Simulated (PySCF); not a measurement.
Ligand exchange on a metal centre used in film growth or etching (Hf Cl-Br). Isolated molecules, 0 K electronic values unless said otherwise.

The dipole moment from two functionals at the same geometries (BP86-D3(BJ)/def2-SVP), both in PySCF: PBE-D3(BJ)/def2-TZVP and TPSSh-D3(BJ)/def2-TZVP. 

```tsv
species	PBE-D3(BJ)/def2-TZVP (D)
0 of 4 Cl replaced by Br ([Hf(Cl)4])	0.00
3 of 4 Cl replaced by Br ([Hf(Cl)(Br)3])	0.15
4 of 4 Cl replaced by Br ([Hf(Br)4])	0.00
```

[Hf(Cl)4] and [Hf(Br)4] are tetrahedral, so their dipole moments vanish by symmetry with any functional.

Q: What does TPSSh-D3(BJ)/def2-TZVP give for [Hf(Cl)(Br)3]?

A: 
- 3 of 4 Cl replaced by Br ([Hf(Cl)(Br)3]): 0.14 D

PBE-D3(BJ) lies 0.01 D higher for this molecule.
